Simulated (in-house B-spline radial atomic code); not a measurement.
RPA and G0W0 on BHandHLYP: Og³⁺

Configuration [Rn] 5f14 6d10 7s2 7p3, highest spin, mean-field start BHandHLYP. Computed with an all-electron radial atomic-structure program (B-spline basis): all electrons, scalar-relativistic (spin-free one-electron X2C), finite nucleus, each spin shell either full or empty, empty states to l = 9 with an (l + 1/2)⁻⁴ tail; G0W0 by contour deformation at full frequency.

The configuration is carried over from the isoelectronic series.

Without the two-electron picture change, the correlation of inner shells comes somewhat too large for so heavy an element.

Spin-orbit coupling, left out, splits p levels strongly here.

Command:
```bash
python run_gw.py task.json out
```
Settings (radii: box in bohr, nucleus in fm):
```
Z                        118
electrons                115
configuration            [Rn] 5f14 6d10 7s2 7p3
hamiltonian              x2c
method                   bhandhlyp
lmax                     9
rms_radius               6.13519
spin_polarised           True
box_radius               14.14
intervals                67
```

Cost of the run: 18 s on 1 thread of Arm Neoverse V1, with other jobs on the host.

Energies (hartree):

```json
{"term": "mean-field total", "value": "-54320.70239"}
{"term": "Hartree-Fock functional on these orbitals", "value": "-54305.30105"}
{"term": "direct second order", "value": "-12.524"}
{"term": "second-order exchange", "value": "3.0074"}
{"term": "SOSEX correction", "value": "2.8771"}
```

Q: What is the RPA correlation energy, and what remains with SOSEX?

A: RPA gives -11.197 hartree (-2.65 eV per electron); RPA + SOSEX gives -8.3196, and the second-order doubles -9.5165 hartree (no singles). RPA lacks exchange-type terms and so overcorrelates at short range.

Quasi-particle levels (eV):

```
  level  occupied  mean field  Σx - vxc     Σc  QP weight     G0W0
  7p up       yes      -35.59     -2.11      ?          ?        ?
7s down       yes      -56.71     -1.47  -1.78      0.952   -59.96
6d down       yes      -68.39     -3.63   0.08      0.934   -71.94
7p down        no     -28.821      3.97  -2.17      0.960  -27.012
```

G0W0 = mean field + (Σx - vxc) + Σc, with Σc (partial-wave tail included) taken at the quasi-particle energy. Only the outer levels were computed. Levels of low weight are left out.

Q: Where does G0W0 put 7p up?

A: At -38.48 eV, with Σc = -0.77 eV and a quasi-particle weight of 0.961.
